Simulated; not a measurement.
All-electron atom: La0.125+ in [Xe] 5d1 6s(up 1, down 0.875) (fractional occupations, a model configuration). All-electron calculation, non-relativistic Kohn-Sham, SCAN, spin-polarised, spherical densities, point nucleus; open shells are filled with parallel spins first (spin-orbit coupling, left out, can overturn this in heavy ions); meta-GGA in the generalised Kohn-Sham scheme; relativity is left out, which matters for an element this heavy. Program: a radial shooting solver on a logarithmic mesh with Libxc functionals.

Normalised radial functions P(r) = r R(r), r in bohr:

r,5s up,5d up
0.002233,0.0483,0.0000
0.003051,0.0629,0.0000
0.004168,0.0803,0.0001
0.005695,0.0998,0.0001
0.007718,0.1187,0.0003
0.01054,0.1338,0.0008
0.0144,0.1371,0.0018
0.01968,0.1182,0.0042
0.02667,0.0676,0.0092
0.03644,-0.0218,0.0197
0.04978,-0.1337,0.0397
0.068,-0.2186,0.0733
0.09216,-0.2006,0.1194
0.1259,-0.0280,0.1687
0.172,0.2263,0.1869
0.235,0.3292,0.1277
0.3185,0.0883,-0.0232
0.4351,-0.3532,-0.2133
0.5944,-0.4718,-0.2929
0.812,0.0088,-0.1463
1.109,0.6825,0.1808
1.503,0.9303,0.4964
2.054,0.6758,0.6388
2.806,0.2845,0.5793
3.834,0.0690,0.4043
5.195,0.0084,0.2164
7.098,0.0006,0.0835
9.697,0.0000,0.0183
13.25,0.0000,0.0023

5s up: eigenvalue -38.022 eV, 4 radial nodes at r = 0.0341, 0.130, 0.339, 0.809 bohr, <r> = 1.63 bohr, 90 % of the charge inside 2.34 bohr. 5d up: eigenvalue -4.632 eV, 2 radial nodes at r = 0.306, 0.944 bohr, <r> = 2.82 bohr, 90 % of the charge inside 4.43 bohr.

Empty levels of this run are not shown, since the potential may be unsettled where no density lies.

Cost: the calculation behind this took 1.5 s of wall time on one thread (processor not recorded).
